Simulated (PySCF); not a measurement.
Isomers of CH12O2Si4, one GFN2-xTB conformer each. Single-point energies are computed at PBE0/pcSseg-1 (PySCF, gas phase, no added dispersion term), electronic only.

```csv
SMILES,GFN2-xTB relative energy (kJ/mol)
CO[Si@](O)([SiH3])[SiH2][SiH3],435.8
C[SiH2][Si@@](O)([SiH3])O[SiH3],228.0
[SiH3]C[SiH2]O[SiH2]O[SiH3],0.0
```

Conformers: `[CH3:1][O:2][Si@:3]([OH:4])([SiH3:5])[SiH2:6][SiH3:7]` with C1–O2–Si3–O4 62°, O2–Si3–O4–H 56°, O2–Si3–Si6–Si7 -29°; `[CH3:1][SiH2:2][Si@@:3]([OH:4])([SiH3:5])[O:6][SiH3:7]` with C1–Si2–Si3–O4 -70°, Si2–Si3–O4–H -67°, Si2–Si3–O6–Si7 -76°; `[SiH3:1][CH2:2][SiH2:3][O:4][SiH2:5][O:6][SiH3:7]` with Si1–C2–Si3–O4 54°, C2–Si3–O4–Si5 -156°, Si3–O4–Si5–O6 -15°, O4–Si5–O6–Si7 -7°.

Question: What does PBE0/pcSseg-1 give for the same structures?

Answer: 
| SMILES | PBE0/pcSseg-1 E (Eh) | PBE0/pcSseg-1 (kJ/mol) | GFN2-xTB (kJ/mol) | point group |
| --- | --- | --- | --- | --- |
| [SiH3]C[SiH2]O[SiH2]O[SiH3] | -1353.12838 | 0.0 | 0.0 | C1 |
| C[SiH2][Si@@](O)([SiH3])O[SiH3] | -1353.08833 | 105.1 | 228.0 | C1 |
| CO[Si@](O)([SiH3])[SiH2][SiH3] | -1353.03222 | 252.5 | 435.8 | C1 |

Both levels put the same isomer lowest; measured from each level's own lowest isomer, the values differ by up to 183.3 kJ/mol (CO[Si@](O)([SiH3])[SiH2][SiH3]: 435.8 against 252.5). As drawn, the lowest has an Si–C bond, which the highest lacks; the highest has an O–H bond and an Si–Si bond, which the lowest lacks.

Question: Which frontier levels, dipoles and rotational constants go with these structures?

Answer: 
```json
{"SMILES": "[SiH3]C[SiH2]O[SiH2]O[SiH3]", "HOMO (eV, PBE0/pcSseg-1)": "-8.34", "LUMO (eV)": "0.15", "dipole (D)": "1.03", "A, B, C (MHz)": "2487, 501.4, 454.9"}
{"SMILES": "C[SiH2][Si@@](O)([SiH3])O[SiH3]", "HOMO (eV, PBE0/pcSseg-1)": "-7.33", "LUMO (eV)": "-0.82", "dipole (D)": "1.14", "A, B, C (MHz)": "1239, 811.8, 617.4"}
{"SMILES": "CO[Si@](O)([SiH3])[SiH2][SiH3]", "HOMO (eV, PBE0/pcSseg-1)": "-7.55", "LUMO (eV)": "-0.96", "dipole (D)": "1.58", "A, B, C (MHz)": "1763, 651.5, 567.1"}
```

Timing: 3 timed runs behind this (PBE0/pcSseg-1 NMR shielding; inputs of 19 atoms) took 29 to 46 s of wall time each, on one thread of Arm Neoverse V2 or Intel Xeon 6975P-C. The hosts were shared, so the times are rough.
